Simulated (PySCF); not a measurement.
Excitation energy of At by level of theory

At [Xe] 4f14 5d10 6s2 6p5 (2P) → At [Xe] 4f14 5d10 6s1 6p5 7s1 (4P), as a difference of total energies. Computed with PySCF 2.14 in aug-cc-pwCVTZ-PP with ECP60MDF (8s7p6d4f1g, 96 functions), with scalar relativity through the core potential. Correlated levels: valence: 5s2 5p6 5d10 frozen; valence and next inner shell: nothing frozen outside the core potential. The calculations carry no spin-orbit coupling.

```
                                method  excitation energy (cm⁻¹)
                                   UHF                    160800
                                   LDA                    158710
                                   PBE                    156440
                                  PBE0                    159420
                                r2SCAN                    159350
                               wB97X-V                    163290
                               LC-wPBE                    163710
                                 M06-L                    159970
                                   M06                    158510
                         MP2 (valence)                    165500
                     SCS-MP2 (valence)                    167260
    MP2 (valence and next inner shell)                    165630
SCS-MP2 (valence and next inner shell)                    166930
```

The upper state lies above the first ionisation limit, where it may autoionise and the basis confines it. A Rydberg-like electron needs more diffuse functions than a valence basis has.

The promoted electron is Rydberg-like, and one or two diffuse shells describe it only roughly, which tends to raise the upper state.
